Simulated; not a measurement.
Program: an electronic-structure code. Geometries: PBE0-D4/def2-TZVP. ΔE: electronic, gas phase. CCSD(T)/CBS adds triple-zeta CCSD(T) − MP2 to the extrapolated MP2 energy (def2 sets, frozen cores). This one scheme is used for every species. Functionals use def2-TZVPP. For Ge outer-core shells are correlated without core-valence functions, which leaves a few kJ/mol of doubt a bond. Scalar relativity is left out up to krypton. Each species was taken in one conformer, which may not be the lowest.

Reaction (ligand exchange at a Ge–C bond): `F[CH](F)[GeH3]` + `CCN` → `CC[NH][GeH3]` + `FCF`

```json
{"level": "r2SCAN0", "ΔE (kcal/mol)": "-8.9"}
{"level": "CCSD/def2-TZVPP", "ΔE (kcal/mol)": "-10.5"}
{"level": "HF/def2-QZVPP", "ΔE (kcal/mol)": "-12.3"}
{"level": "SCS-MP2/def2-QZVPP", "ΔE (kcal/mol)": "-11.4"}
```

Problem. What does CCSD(T)/CBS give? (An estimate is asked.)

Solution. The program gave: -9.8 kcal/mol. The listed levels differ from it by 0.9, -0.7, -2.5, -1.6 kcal/mol.

Largest T1 diagnostic among the species: 0.012.

From PBE to PBE0 (25 % exact exchange), in def2-TZVPP and without D4, ΔE moves by −1.6 kcal/mol. Leaving LDA and LC-ωPBE aside and taking each functional with its dispersion term where it has one, the values, not all of them listed here, spread over 3.5 kcal/mol, from BHLYP-D4 to PBE-D4.

CCSD(T)/CBS has its own doubt, a few kJ/mol and more with outer-core shells, so smaller differences from it don't rank the levels.

Wall-clock times of runs on species here (5 to 13 atoms): PBE-D4/def2-TZVPP single point (4 runs), 0.5 to 5.5 s each on 2 threads; PBE0-D4/def2-TZVP vibrational analysis (4 runs), 7 s to 2.2 min each on 2 threads, plus one NVIDIA H100 GPU for one of the runs. They ran on AMD EPYC 7R13 or Arm Neoverse V1 (where recorded). Some hosts and some GPUs were shared, and the program was a development build.
